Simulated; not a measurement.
Reactions of AlH3O2 (`[OH][AlH][OH]`).

Isolated molecules relaxed with PBE0-D4/def2-TZVP; ΔE leaves out vibrations. CBS: MP2 limit from def2 TZ/QZ plus the TZ coupled-cluster correction, frozen cores. Small cases extrapolate CCSD(T) itself. DFT in def2-TZVPP. Open shells (•) are unrestricted, without spin–orbit coupling. Spin–orbit coupling would lower the free atoms: a little for Al, O. def2 core potentials past Kr. For I outer-core shells are correlated without core-valence functions, so the limit isn't a true one: a few kJ/mol of doubt a bond, and 10 to 20 or more in all where bonds break to atoms. Each species was taken in one conformer, which may not be the lowest.

```json
{"reaction": "`[OH][AlH][OH]` + `N[SiH3]` → `[OH][AlH][NH][SiH3]` + H₂O", "CCSD(T)/CBS(def2) (eV)": "?"}
{"reaction": "`[OH][AlH][OH]` + HCl → `[OH][AlH][Cl]` + H₂O", "CCSD(T)/CBS(def2) (eV)": "?"}
{"reaction": "`[OH][AlH][OH]` + H₂S → `[OH][AlH][SH]` + H₂O", "CCSD(T)/CBS(def2) (eV)": "?"}
{"reaction": "`[OH][AlH][OH]` → Al• + 3 H• + 2 O•", "CCSD(T)/CBS(def2) (eV)": "22.59"}
{"reaction": "`[OH][AlH][OH]` + HI → `[OH][AlH][I]` + H₂O", "CCSD(T)/CBS(def2) (eV)": "-0.24"}
{"reaction": "`[OH][AlH][OH]` + CH₃SH → `C[S][AlH][OH]` + H₂O", "CCSD(T)/CBS(def2) (eV)": "0.28"}
{"reaction": "`[OH][AlH][OH]` + `OCF` → `[OH][AlH][O]CF` + H₂O", "CCSD(T)/CBS(def2) (eV)": "-0.06"}
{"reaction": "`[OH][AlH][OH]` + H₂ → `[OH][AlH2]` + H₂O", "CCSD(T)/CBS(def2) (eV)": "1.28"}
{"reaction": "`[OH][AlH][OH]` + CH₃NH₂ → `C[NH][AlH][OH]` + H₂O", "CCSD(T)/CBS(def2) (eV)": "0.48"}
{"reaction": "`[OH][AlH][OH]` → `[OH][Al][OH]`• + H•", "CCSD(T)/CBS(def2) (eV)": "3.92"}
```

Task: Fill in the missing values. (Estimate.)

Result: The calculation gave: `[OH][AlH][OH]` + `N[SiH3]` → `[OH][AlH][NH][SiH3]` + H₂O: +0.34 eV; `[OH][AlH][OH]` + HCl → `[OH][AlH][Cl]` + H₂O: -0.34 eV; `[OH][AlH][OH]` + H₂S → `[OH][AlH][SH]` + H₂O: +0.23 eV.

Largest T1 diagnostic: 0.018, for Al•.

Extrapolated directly: `[OH][AlH][OH]` + HCl → `[OH][AlH][Cl]` + H₂O; `[OH][AlH][OH]` → Al• + 3 H• + 2 O•; `[OH][AlH][OH]` + H₂ → `[OH][AlH2]` + H₂O.

Wall times of runs on species here (2 to 10 atoms): PBE0-D4/def2-TZVPP single point (19 runs), 0.05 to 4.7 s each; PBE0-D4/def2-TZVP relaxation (19 runs), 0.15 to 45 s each; CCSD(T)/def2-TZVPP single point (19 runs), 0.1 s to 2.2 min each; PBE0-D4/def2-TZVP vibrational analysis (19 runs), 0.15 s to 2.5 min each. They ran on 2 to 4 threads of various Arm Neoverse and Intel Xeon processors (where recorded). Some hosts were shared, so the times are rough. The program was a development build.
